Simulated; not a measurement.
Start from `[CH3][Zn][CH2][CH2][GeH3]` and change one atom or group to get `C#CC[CH2][GeH3]`.

PBE0-D4/def2-TZVP geometries, multiplicity 1. Each molecule was computed in one conformer, which needn't be the lowest.

Scalar relativity is left out up to krypton.

| property | `[CH3][Zn][CH2][CH2][GeH3]` |
| --- | --- |
| HOMO energy (PBE0/def2-TZVPP) / eV | -6.84 |
| HOMO–LUMO gap (PBE/def2-TZVPP) / eV | 4.90 |
| size of the dipole moment (PBE/def2-TZVPP) / D | 0.92 |
| LUMO energy (PBE/def2-TZVPP) / eV | -0.84 |
| HOMO energy (PBE/def2-TZVPP) / eV | -5.74 |
| HOMO–LUMO gap (PBE0/def2-TZVPP) / eV | 6.74 |

Problem. Give the same properties after the change, and the shifts. (Estimate.)

Solution. Computed: 
| property | `C#CC[CH2][GeH3]` | shift |
| --- | --- | --- |
| HOMO energy (PBE0/def2-TZVPP) / eV | -7.73 | -0.89 |
| HOMO–LUMO gap (PBE/def2-TZVPP) / eV | 6.20 | 1.30 |
| size of the dipole moment (PBE/def2-TZVPP) / D | 0.19 | -0.73 |
| LUMO energy (PBE/def2-TZVPP) / eV | -0.33 | 0.51 |
| HOMO energy (PBE/def2-TZVPP) / eV | -6.54 | -0.80 |
| HOMO–LUMO gap (PBE0/def2-TZVPP) / eV | 8.25 | 1.51 |

With PBE0 the HOMO falls by 0.89 eV and the LUMO rises by 0.62 eV, so the gap widens by about 1.51 eV. PBE moves the HOMO by -0.80 eV and ωB97M-V by -0.97 eV. Dipoles are sizes alone; their direction can turn.

Positive LUMOs are unbound, so they and the gaps depend on the basis.

Wall times of runs on species here (13 to 15 atoms): PBE0-D4/def2-TZVPP single point (2 runs), 1.7 to 5.5 s each; wB97M-V/def2-TZVPP single point (2 runs), 3.1 to 8 s each; B97M-V/def2-TZVPP single point, 6.5 s; PBE0-D4/def2-TZVP relaxation (2 runs), 9 to 27 s each; PBE0-D4/def2-TZVP vibrational analysis, 3.3 min. They ran on one NVIDIA H100 GPU, with 2 threads of AMD EPYC 7R13. The hosts and some GPUs were shared, and the program was a development build.
